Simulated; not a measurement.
Reactions of `[SiH3]B[CH2][SnH3]`.

Program: an electronic-structure code. Geometries: PBE0-D4/def2-TZVP. ΔE: electronic, gas phase. CBS: MP2 limit from def2 TZ/QZ plus the TZ coupled-cluster correction, frozen cores. This one scheme is used for every species. def2 core potentials past Kr. For Ga, Sn outer-core shells are correlated without core-valence functions, which leaves a few kJ/mol of doubt a bond. Scalar relativity is left out up to krypton. One conformer a species, not always the lowest.

Task: Order these by ΔE at CCSD(T)/CBS, lowest first. (Estimate.)
A. `[SiH3]B[CH2][SnH3]` + `C#N` → `N#[C][SnH3]` + `CB[SiH3]`
B. `[SiH3]B[CH2][SnH3]` + `[OH][Ga]([OH])[OH]` → `[OH][Ga]([OH])[O][SiH3]` + `B[CH2][SnH3]`
C. `[SiH3]B[CH2][SnH3]` + `FB1CC1Cl` → `FB1CC1[SiH3]` + `ClB[CH2][SnH3]`
D. `[SiH3]B[CH2][SnH3]` + `OC(F)[SiH3]` → `F[CH]([SiH3])[SnH3]` + `OCB[SiH3]`
E. `[SiH3]B[CH2][SnH3]` + HCl → `[Cl][SnH3]` + `CB[SiH3]`
F. `[SiH3]B[CH2][SnH3]` + `[OH][Al]([SH])[Cl]` → `[SiH3][O][Al]([SH])[Cl]` + `B[CH2][SnH3]`
G. `[SiH3]B[CH2][SnH3]` + CH₃OH → `OCB[SiH3]` + `[CH3][SnH3]`

Result: C (-195.0 kJ/mol), F (-116.7 kJ/mol), B (-108.2 kJ/mol), E (-64.8 kJ/mol), A (-3.0 kJ/mol), G (+43.2 kJ/mol), D (+97.7 kJ/mol).

Largest T1 diagnostic: 0.014, for `[OH][Ga]([OH])[OH]`.

Wall-clock times of runs on species here: PBE0-D4/def2-TZVP vibrational analysis (16 runs), 1.5 s to 6.5 min each. They ran on 2 to 4 threads of various AMD EPYC and Arm Neoverse processors (where recorded). Some shared hosts; development build.
